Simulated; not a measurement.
Consider the ligand exchange at the Sn–N bond: `FC[NH][SnH3]` + `N=C=O` → `O=C=[N][SnH3]` + `NCF`.

Program: an electronic-structure code. Geometries: PBE0-D4/def2-TZVP. ΔE: electronic, gas phase. CBS: MP2 limit from def2 TZ/QZ plus the TZ coupled-cluster correction, frozen cores. This one scheme is used for every species. def2 core potentials past Kr. For Sn outer-core shells are correlated without core-valence functions, which leaves a few kJ/mol of doubt a bond. One conformer a species, not always the lowest.

```tsv
species	CCSD(T)/CBS(def2) energy (Eh)
`FC[NH][SnH3]`	-410.15638
`N=C=O`	-168.51995
`O=C=[N][SnH3]`	-383.74858
`NCF`	-194.94856
```

Question: Work out ΔE.

Answer: ΔE = (-383.74858) + (-194.94856) − (-410.15638) − (-168.51995) = -0.02081 Eh = -0.57 eV.

Largest T1 diagnostic among the species: 0.018.

The D4 term adds +0.04 eV with B3LYP and +0.02 eV with PBE0; it sums over pairs of atoms, weighted by their polarisabilities, and B3LYP, whose exchange is more repulsive, gets the larger term. In def2-TZVPP, CCSD(T) changes the Hartree–Fock value by +0.22 eV (the triples alone add +0.03 eV) and MP2 changes it by +0.21 eV. From PBE to PBE0 (25 % exact exchange), in def2-TZVPP and without D4, ΔE moves by −0.07 eV.

B3LYP here is the variant with VWN-RPA as its local correlation; programs differ in this.

Wall times of runs on species here (4 to 10 atoms): PBE0-D4/def2-TZVPP single point (4 runs), 1.1 to 2.4 s each; PBE0-D4/def2-TZVP vibrational analysis (3 runs), 16 to 49 s each. They ran on 2 to 4 threads of Arm Neoverse V1 or Arm Neoverse V2 (where recorded). Some hosts were shared, and the program was a development build.
